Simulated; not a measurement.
All-electron atom: Bh XIII in [Rn] 5f9. All-electron calculation, scalar-relativistic Kohn-Sham, exchange-only r2SCAN, spin-unpolarised, spherical densities, finite nucleus; meta-GGA in the generalised Kohn-Sham scheme; Fermi nuclear charge, rms radius 5.97 fm (estimated from 0.836 A^(1/3) + 0.57 fm). Program: a radial shooting solver on a logarithmic mesh with Libxc functionals.

Unscreened Slater integrals over Kohn-Sham orbitals (hartree). Empty in this configuration: 6d.

\begin{tabular}{lr}
integral & value \\ \hline
F0(6p,6p) & 0.78110 \\
F2(6p,6p) & 0.43212 \\
F0(6p,5f) & 0.90074 \\
F2(6p,5f) & 0.38086 \\
G2(6p,5f) & 0.17823 \\
G4(6p,5f) & 0.14617 \\
F0(6p,6s) & 0.83585 \\
G1(6p,6s) & 0.51655 \\
F0(6p,5d) & 0.93232 \\
F2(6p,5d) & 0.34154 \\
G1(6p,5d) & 0.095504 \\
G3(6p,5d) & 0.095721 \\
F0(6p,6d) & 0.70903 \\
F2(6p,6d) & 0.37576 \\
G1(6p,6d) & 0.44042 \\
G3(6p,6d) & 0.28399 \\
F0(5f,5f) & 1.1994 \\
F2(5f,5f) & 0.61801 \\
F4(5f,5f) & 0.41477 \\
F6(5f,5f) & 0.30934 \\
F0(5f,6s) & 1.0106 \\
G3(5f,6s) & 0.26023 \\
F0(5f,5d) & 1.2919 \\
F2(5f,5d) & 0.66050 \\
F4(5f,5d) & 0.44346 \\
G1(5f,5d) & 0.81890 \\
G3(5f,5d) & 0.51707 \\
G5(5f,5d) & 0.37374 \\
F0(5f,6d) & 0.78787 \\
F2(5f,6d) & 0.28564 \\
F4(5f,6d) & 0.15497 \\
G1(5f,6d) & 0.098485 \\
G3(5f,6d) & 0.094963 \\
G5(5f,6d) & 0.079082 \\
F0(6s,6s) & 0.91296 \\
F0(6s,5d) & 1.0569 \\
G2(6s,5d) & 0.18870 \\
F0(6s,6d) & 0.74429 \\
G2(6s,6d) & 0.24701 \\
F0(5d,5d) & 1.4131 \\
F2(5d,5d) & 0.74804 \\
F4(5d,5d) & 0.51365 \\
F0(5d,6d) & 0.80998 \\
F2(5d,6d) & 0.25015 \\
F4(5d,6d) & 0.12379 \\
G0(5d,6d) & 0.049615 \\
G2(5d,6d) & 0.066215 \\
G4(5d,6d) & 0.058504 \\
F0(6d,6d) & 0.65862 \\
F2(6d,6d) & 0.36139 \\
F4(6d,6d) & 0.25093 \\
\end{tabular}

Derived for the open shells (J is the average intra-shell exchange parameter used in DFT+U). 5f: F4/F2 = 0.671, F6/F2 = 0.501, J = (286 F2 + 195 F4 + 250 F6)/6435 = 0.05205 hartree.

The run behind this took 0.17 s (wall time) on one thread (processor not recorded).
